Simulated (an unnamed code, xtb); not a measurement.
PBE against PBE0 for C2H5NSi (SMILES C[SiH2]C#N), multiplicity 1. Each level is taken at its own relaxed geometries (xtb for GFN2-xTB; the unnamed code for the rest; where no basis is named, def2-TZVP; correlated levels with the program's default frozen cores; DFT functionals carry a dispersion term only where D3 is named).

The structure compared is the lowest at PBE0 among those that both levels reach and that pass the checks made (modes over 15 cm⁻¹, clear bonding, no singlet with degenerate open orbitals and, where defined, T1 under 0.022 for singlets or 0.03 for open shells and <S²> within 0.1 of the pure value). Its geometry at PBE:

```xyz
9

C     -1.2152     0.3655    -0.0516
Si     0.3428    -0.6707    -0.0187
C      1.8212     0.4489     0.1353
N      2.7335     1.1677     0.2325
H     -1.3117     0.9543     0.8708
H     -2.0968    -0.2855    -0.1413
H     -1.2061     1.0561    -0.9058
H      0.5388    -1.4474    -1.2767
H      0.3934    -1.5891     1.1554
```
Charge 0, spin multiplicity 1.

```json
[
 {"quantity": "lost Si–C; formed Si–N (bonds: 3 C–H, 1 C–N, 1 C–Si, 2 H–Si, 1 N–Si) (Cs) above C[SiH2]C#N (Cs) (kcal/mol)", "GFN2-xTB": "1.4", "PBE": "5.9", "PBE0": "?", "MP2": "6.8"},
 {"quantity": "N#CC[SiH3] (Cs) above C[SiH2]C#N (Cs) (kcal/mol)", "GFN2-xTB": "-10.5", "PBE": "11.9", "PBE0": "?", "MP2": "14.0"},
 {"quantity": "mean C–H bond (Å)", "GFN2-xTB": "1.087", "PBE": "1.099", "PBE0": "?", "MP2": "1.091"},
 {"quantity": "mean C–Si bond (Å)", "GFN2-xTB": "1.882", "PBE": "1.866", "PBE0": "?", "MP2": "1.860"},
 {"quantity": "mean N–C bond (Å)", "GFN2-xTB": "1.146", "PBE": "1.166", "PBE0": "?", "MP2": "1.174"},
 {"quantity": "mean Si–H bond (Å)", "GFN2-xTB": "1.465", "PBE": "1.491", "PBE0": "?", "MP2": "1.474"},
 {"quantity": "highest mode (cm⁻¹)", "GFN2-xTB": "3035", "PBE": "3072", "PBE0": "?", "MP2": "3177"},
 {"quantity": "harmonic zero-point energy (kcal/mol)", "GFN2-xTB": "38.09", "PBE": "37.80", "PBE0": "?", "MP2": "39.20"}
]
```

Q: Estimate the withheld PBE0 values from the levels shown.

A: 
- lost Si–C; formed Si–N (bonds: 3 C–H, 1 C–N, 1 C–Si, 2 H–Si, 1 N–Si) (Cs) above C[SiH2]C#N (Cs) (kcal/mol), PBE0: 3.9
- N#CC[SiH3] (Cs) above C[SiH2]C#N (Cs) (kcal/mol), PBE0: 12.0
- mean C–H bond (Å), PBE0: 1.092
- mean C–Si bond (Å), PBE0: 1.858
- mean N–C bond (Å), PBE0: 1.152
- mean Si–H bond (Å), PBE0: 1.482
- highest mode (cm⁻¹), PBE0: 3152
- harmonic zero-point energy (kcal/mol), PBE0: 38.99

PBE − PBE0: lost Si–C; formed Si–N (bonds: 3 C–H, 1 C–N, 1 C–Si, 2 H–Si, 1 N–Si) (Cs) above C[SiH2]C#N (Cs) (kcal/mol) +2.0; N#CC[SiH3] (Cs) above C[SiH2]C#N (Cs) (kcal/mol) -0.1; mean C–H bond (Å) +0.007; mean C–Si bond (Å) +0.008; mean N–C bond (Å) +0.013; mean Si–H bond (Å) +0.010; highest mode (cm⁻¹) -80; harmonic zero-point energy (kcal/mol) -1.19.

Energy differences are electronic, without zero-point terms. The ab initio and DFT runs are restricted. MP2 started from a stationary point reached with PBE0/def2-TZVP. Only some starts were tried; other isomers or loose complexes may lie lower. Modes are matched by rank, not by symmetry. 

PBE0 is itself an approximate functional, so these are differences between two approximations. Differences are taken before rounding.
Bonds are judged by distance (1.2 times the sum of covalent radii, 1.32 for bridging hydrogen, 1.5 where pieces are held stiffly; atoms across a flat four-ring of two O, N, S or halogen bridges, and doubly bridged s-block atoms, are not joined).
